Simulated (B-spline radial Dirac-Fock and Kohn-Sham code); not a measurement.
Rn⁴⁺: non-radiative channels of the 1s vacancy

System: the Rn⁴⁺ ion, configuration [Xe] 4f14 5d10 6s2 6p2.

Input of the calculation (task.json; shells as n, l, electrons):

```json
{"items": [{
  "Z": 86,
  "q": 4,
  "cfg": [[1, 0, 2], [2, 0, 2], [2, 1, 6], [3, 0, 2], [3, 1, 6], [3, 2, 10], [4, 0, 2], [4, 1, 6], [4, 2, 10], [4, 3, 14], [5, 0, 2], [5, 1, 6], [5, 2, 10], [6, 0, 2], [6, 1, 2]],
  "A": 222,
  "rrms": 5.6915,
  "do": ["binding", "quiet", "decay"],
  "holes": ["K", "L1", "L2", "L3", "M1", "M2", "M3", "M4", "M5", "N1", "N2", "N3", "N4", "N5", "N6", "N7"]
}]}
```

Run with: `python xray_run.py task.json out`

Calculated with a B-spline atomic structure program, using a relativistic independent-particle model: LDA orbitals of the hole state, radiative multipoles to third order, Auger rates from the Coulomb interaction with a continuum orbital, Dirac-Fock energies. Kinetic energies are configuration averages from the vacuum level; the two-hole energies are estimated from single-hole states. The rates lack the Breit term, which in heavy atoms raises K-L1L1 and K-L1L2.

| transition | kinetic energy (eV) | width (meV) | share (%) |
| --- | --- | --- | --- |
| K-L1L1 | 61947.9 | 169 | 9.1 |
| K-L1L2 | 62678.9 | 257 | 13.8 |
| K-L2L2 | 63315.2 | 20.4 | 1.1 |
| K-L1L3 | 65426.0 | 170 | 9.2 |
| K-L2L3 | 66092.7 | 382 | 20.6 |
| K-L3L3 | 68835.0 | 134 | 7.2 |
| K-L1M1 | 75693.0 | 68.5 | 3.7 |
| K-L1M2 | 76002.8 | 59.1 | 3.2 |
| K-L2M1 | 76407.5 | 42.0 | 2.3 |
| K-L1M3 | 76637.2 | 40.7 | 2.2 |
| K-L2M3 | 77355.6 | 76.9 | 4.1 |
| K-L3M1 | 79130.5 | 27.0 | 1.5 |
| K-L1N1 | 79135.4 | 17.7 | 1.0 |
| K-L3M2 | 79444.4 | 67.9 | 3.7 |
| K-L3M3 | 80082.7 | 54.5 | 2.9 |
| K-L2N3 | 80162.2 | 18.8 | 1.0 |

The listed channels hold 87 % of the non-radiative rate. Summed by principal shells, of 1.85 eV in all: KLL 61.0 %, KLM 26.2 %, KLN 6.6 %, KMM 2.7 %, KLO 1.4 %, KMN 1.3 %.
